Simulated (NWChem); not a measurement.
```csv
,SMILES,formula,geometry optimised at
A,F[SeH],HSeF,B3LYP/6-31G* (spherical d)
B,C[N]=[Zr]([F])[F],CH3F2NZr,PBE0/def2-SVP
C,[OH2]->[Ag][SH],AgH3SO,PBE-D3(BJ)/def2-SVP
D,[SiH3][Te]S,SiH4TeS,PBE0/def2-SVP
```

Problem. Rank by dipole moment, lowest first, as NWChem gives it at B3LYP/def2-SVP; def2 core potentials past Kr. Flexible species stand in one conformer each, which need not be the lowest.

Solution. D (1.21 D), A (2.05 D), B (3.24 D), C (7.08 D)
